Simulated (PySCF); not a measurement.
# What settings do to a single point of Y2N2

The sound run of Y2N2 (singlet) uses PySCF 2.14.0, RKS PBE, Y def2-SVP with ECP28, N def2-SVP; non-relativistic Hamiltonian with scalar-relativistic core potentials where named; density fitting; no spin-orbit coupling, grid (50, 194), threshold 1e-8 Eh and 55 cycles, at the relaxed geometry:

```xyz
4

Y     0.0000    0.0000    1.4970
Y     0.0000    0.0000   -1.4970
N     1.3725    0.0000    0.0000
N    -1.3725    0.0000    0.0000
```

There Y1 has a Mulliken charge of 0.40 e and the dipole about the centre of mass is 0.00 D. Each run below changes one thing and starts from free metal ions and neutral atoms unless it says otherwise; with 55 cycles, smearing, a level shift and second-order steps follow where DIIS fails, and their cycles count. Energy shifts count from the sound run.

```json
{"change": "grid (10, 14)", "outcome": "converged", "cycles": "12", "energy shift (eV)": "-8.21", "largest force component (eV/Å)": "1.42", "charge on Y1 (e)": "0.66", "dipole about the centre of mass (D)": "0.00"}
```

Problem. One further run converged with energy shift (eV) 0.75, largest force component (eV/Å) 5.66, charge on Y1 (e) 0.31, dipole about the centre of mass (D) 0.00. Which change was it?
A. start from a density of up to 30 smeared cycles (not counted)
B. all coordinates × 0.94
C. cycle limit 5

Solution. B.

Problem. And the other changes listed?

Solution. 
| change | outcome | cycles | energy shift (eV) | largest force component (eV/Å) | charge on Y1 (e) | dipole about the centre of mass (D) |
| --- | --- | --- | --- | --- | --- | --- |
| start from a density of up to 30 smeared cycles (not counted) | converged | 11 | 0.0000 | 0.00 | 0.40 | 0.00 |
| cycle limit 5 | not converged | 5 | – | – | – | – |

Unsound on purpose, so not properties of the compound: grid (10, 14).

Forces carry noise of the integration grid, about 0.01 to 0.03 eV/Å.

Cost: 6 timed runs behind this (inputs of 4 atoms; 1 unconverged or failed) lasted 1 to 19 s of wall time each (median 3.9 s), on 2 threads of Arm Neoverse V1. The hosts were shared with other jobs, which can slow a run.
